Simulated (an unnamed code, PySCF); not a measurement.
Reaction 2 R1 → P1, each structure at its B3LYP-D3(BJ)/def2-SVP stationary point, reached from a drawn start (curvature not checked).
R1: AlCl3 (SMILES [Cl][Al]([Cl])[Cl]), charge 0, multiplicity 1.
P1, Al2Cl6 (SMILES [Cl][Al-]1([Cl])[Cl+][Al-]([Cl])([Cl])[Cl+]1) (charge 0, multiplicity 1):
```xyz
8

Al     1.61057    -0.00161     0.00124
Al    -1.61059     0.00163    -0.00122
Cl     0.00161     1.63113     0.00367
Cl    -0.00162    -1.63112    -0.00346
Cl     2.60958    -0.00661     1.83524
Cl     2.61216     0.00142    -1.83136
Cl    -2.61238    -0.00140     1.83127
Cl    -2.60933     0.00657    -1.83537
```

P less R. No zero-point or thermal terms.

Frozen-core correlation throughout. CBS: X⁻³ extrapolation of the correlation energy, Hartree–Fock from the larger set.

Run with the unnamed code (Gaussian orbitals); PySCF for the D3/D4 terms. All values are computed, each at the level named.

**Question.** What reaction energy does PBE0-D4/def2-TZVPP give?

**Answer.** -33.1 kcal/mol

**Question.** What is the computed reaction energy (MP2/CBS(cc-pV(T+d)Z, cc-pV(Q+d)Z) + ΔCCSD(T)/cc-pV(T+d)Z)?

**Answer.** -31.5 kcal/mol

**Question.** Give the reaction energy at the level MP2/CBS(cc-pV(T+d)Z, cc-pV(Q+d)Z).

**Answer.** -33.3 kcal/mol

The unnamed code is an electronic-structure program.
